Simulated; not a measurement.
A set of 12 reactions (hydrolysis), with CCSD(T)/CBS values in kJ/mol:

```tsv
reaction	ΔE
`O[SiH](F)CF` + H₂O → `O[SiH](O)CF` + H–F	44.3
`NC[SiH](O)F` + H₂O → `NC[SiH](O)O` + H–F	43.8
`FC[CH2][GeH3]` + H₂O → `OC[CH2][GeH3]` + H–F	3.9
`F[SiH](Cl)N[SiH3]` + H₂O → `O[SiH](F)N[SiH3]` + HCl	-6.4
`O=CO[SiH2][NH][AlH2]` + H₂O → `O[SiH2][NH][AlH2]` + `O=CO`	3.8
`Cc1ccc(O)c(O)c1` + H₂O → `Oc1ccc(O)c(O)c1` + CH₄	31.8
`N[AsH]CO` + H₂O → `N[AsH]O` + CH₃OH	-28.8
`CB(F)CO` + H₂O → `CB(O)CO` + H–F	9.4
`F/C(I)=C\I` + H₂O → `O/C=C(/F)I` + HI	32.8
`NC[SiH](O)F` + H₂O → `O[SiH](O)F` + CH₃NH₂	-122.0
`Cc1cccc(O)c1C` + H₂O → `Cc1cccc(O)c1O` + CH₄	19.2
`CB(F)CO` + H₂O → `CB(O)F` + CH₃OH	-145.3
```

Gas-phase electronic energies from the program, PBE0-D4/def2-TZVP geometries. CCSD(T)/CBS is the MP2 limit (def2-TZVPP, def2-QZVPP) plus CCSD(T) − MP2 in def2-TZVPP, frozen cores. This one scheme is used for every species. Double bonds are as drawn, so ΔE can hold a change between cis and trans. DFT in def2-TZVPP. B3LYP here is the variant with VWN-RPA as its local correlation; programs differ in this. def2 core potentials past Kr. For As, Ge, I outer-core shells are correlated without core-valence functions, which leaves a few kJ/mol of doubt a bond. Scalar relativity is left out up to krypton. Each species was taken in one conformer, which may not be the lowest.

Question: Give the mean, mean absolute and largest difference (level minus CCSD(T)/CBS, kJ/mol) for: r2SCAN-D4, B3LYP-D4, B2PLYP, PBE0, B3LYP, HF/def2-TZVPP, SCS-MP2/def2-TZVPP, CCSD/def2-TZVPP, CCSD(T)/def2-TZVPP, HF/def2-QZVPP, MP2/def2-QZVPP, SCS-MP2/def2-QZVPP, HF/CBS(def2), CCSD/CBS(def2). (An estimate is asked.)

Answer: Computed: 
```csv
level,mean,mean absolute,largest
r2SCAN-D4,-5.0,7.5,-18.0
B3LYP-D4,-4.4,6.5,-14.5
B2PLYP,-5.3,7.5,-13.0
PBE0,-4.5,6.4,-19.4
B3LYP,-7.2,11.3,-21.0
HF/def2-TZVPP,-8.9,14.9,-29.5
SCS-MP2/def2-TZVPP,-2.8,3.1,-7.7
CCSD/def2-TZVPP,-3.3,3.9,-9.7
CCSD(T)/def2-TZVPP,-2.7,2.8,-7.1
HF/def2-QZVPP,-8.6,15.1,-30.7
MP2/def2-QZVPP,0.6,3.1,10.9
SCS-MP2/def2-QZVPP,-1.3,2.7,-7.1
HF/CBS(def2),-8.5,15.1,-30.9
CCSD/CBS(def2),-0.6,1.5,-3.9
```

The largest T1 diagnostic in the set is 0.016, for `O=CO` (customary mark 0.02).

CCSD(T)/CBS is a level of theory with its own doubt, and the functionals carry their triple-zeta basis error, so these figures describe this set and don't rank the functionals.

Wall-clock times of runs on species here (2 to 19 atoms): PBE0-D4/def2-TZVPP single point (30 runs), 0.15 to 9.5 s each on 2 to 4 threads, plus one NVIDIA H100 GPU for 4 of the runs; B3LYP-D4/def2-TZVPP single point (30 runs), 0.25 to 8.5 s each on 2 to 4 threads, plus one NVIDIA H100 GPU for 4 of the runs; PBE0-D4/def2-TZVP relaxation (30 runs), 0.65 s to 2.2 min each on 2 to 4 threads, plus one NVIDIA H100 GPU for 4 of the runs; PBE0-D4/def2-TZVP vibrational analysis (22 runs), 0.8 s to 4.6 min each on 2 to 4 threads, plus one NVIDIA H100 GPU for one of the runs. They ran on various AMD EPYC, Arm Neoverse and Intel Xeon processors (where recorded). Some hosts and some GPUs were shared, and the program was a development build.
